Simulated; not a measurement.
One change: `C=C(CCl)[SiH2]F` becomes `C=C(C)[SiH2]F`.

PBE0-D4/def2-TZVP geometries, multiplicity 1. Each molecule was computed in one conformer, which needn't be the lowest.

| property | `C=C(CCl)[SiH2]F` |
| --- | --- |
| size of the dipole moment (ωB97M-V/def2-TZVPP) / D | 1.91 |
| LUMO energy (ωB97M-V/def2-TZVPP) / eV | 1.17 |
| LUMO energy (PBE/def2-TZVPP) / eV | -1.92 |
| HOMO energy (ωB97M-V/def2-TZVPP) / eV | -10.36 |
| LUMO energy (PBE0/def2-TZVPP) / eV | -0.93 |
| LUMO energy (B3LYP/def2-TZVPP) / eV | -1.14 |

Q: What does the change do to each property? (Estimate.)

A: The calculation gave: 
| property | `C=C(C)[SiH2]F` | shift |
| --- | --- | --- |
| size of the dipole moment (ωB97M-V/def2-TZVPP) / D | 1.78 | -0.13 |
| LUMO energy (ωB97M-V/def2-TZVPP) / eV | 1.73 | 0.56 |
| LUMO energy (PBE/def2-TZVPP) / eV | -1.37 | 0.55 |
| HOMO energy (ωB97M-V/def2-TZVPP) / eV | -9.99 | 0.37 |
| LUMO energy (PBE0/def2-TZVPP) / eV | -0.37 | 0.56 |
| LUMO energy (B3LYP/def2-TZVPP) / eV | -0.59 | 0.55 |

With PBE0 the HOMO rises by 0.39 eV and the LUMO rises by 0.56 eV, so the gap widens by about 0.17 eV. PBE moves the HOMO by 0.33 eV and ωB97M-V by 0.37 eV. Dipoles are sizes alone; their direction can turn.

B3LYP here is the variant with VWN-RPA as its local correlation; programs differ in this.

Positive LUMOs are unbound, so they and the gaps depend on the basis.

Wall-clock times of runs on species here (12 atoms): PBE0-D4/def2-TZVPP single point (2 runs), 2.2 to 2.4 s each on 2 to 4 threads, plus one NVIDIA H100 GPU for one of the runs; PBE0-D4/def2-TZVP relaxation (2 runs), 15 to 22 s each on 2 to 4 threads, plus one NVIDIA H100 GPU for one of the runs. They ran on AMD EPYC 7R13 or Arm Neoverse V2. The hosts and some GPUs were shared with other jobs. The program was a development build.
